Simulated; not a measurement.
Computed with an electronic-structure code on PBE0-D4/def2-TZVP structures; ΔE is electronic, products minus reactants. CCSD(T)/CBS adds triple-zeta CCSD(T) − MP2 to the extrapolated MP2 energy (def2 sets, frozen cores). Double bonds are as drawn, so ΔE can hold a change between cis and trans. Functionals use def2-TZVPP. B3LYP here is the variant with VWN-RPA as its local correlation; programs differ in this. HSE06 is defined as in plane-wave codes. Each species was taken in one conformer, which may not be the lowest.

Reaction (formal exchange of groups at a B–N bond): `NB/N=C/O` + `CC=N` → `N=CBN` + `C/N=C/O`

(1) Is it downhill or uphill in electronic energy at CCSD(T)/CBS, and by how much? (An estimate is asked.)

(2) What do these levels give: LDA (SPW92), B3LYP-D4, HSE06, MP2/def2-TZVPP, SCS-MP2/def2-TZVPP, CCSD(T)/def2-TZVPP? (Estimate.)

Largest T1 diagnostic among the species: 0.015.

## Answers

(1) Computed: Uphill: ΔE = +1.14 eV.

(2) The program gave: LDA (SPW92) 1.22, B3LYP-D4 1.16, HSE06 1.18, MP2/def2-TZVPP 1.20, SCS-MP2/def2-TZVPP 1.15, CCSD(T)/def2-TZVPP 1.14 eV.

From BLYP to BHLYP (50 % exact exchange), in def2-TZVPP and without D4, ΔE moves by +0.08 eV. In def2-TZVPP, CCSD(T) changes the Hartree–Fock value by −0.10 eV (the triples alone add −0.01 eV) and MP2 changes it by −0.04 eV. Leaving LDA and LC-ωPBE aside and taking each functional with its dispersion term where it has one, the values, not all of them listed here, spread over 0.12 eV, from revPBE-D4 to r2SCAN0-D4. LDA lies +0.07 eV from PBE without D4.

Wall times of runs on species here (8 to 10 atoms): revPBE-D4/def2-TZVPP single point (4 runs), 0.85 to 2.5 s each; B3LYP-D4/def2-TZVPP single point (4 runs), 1.3 to 5.5 s each; r2SCAN0-D4/def2-TZVPP single point (4 runs), 1.8 to 6.5 s each; PBE0-D4/def2-TZVP vibrational analysis (4 runs), 29 s to 2.7 min each. They ran on 2 threads of Arm Neoverse V1 or Intel Xeon 6975P-C (where recorded). Some hosts were shared with other jobs. The program was a development build.
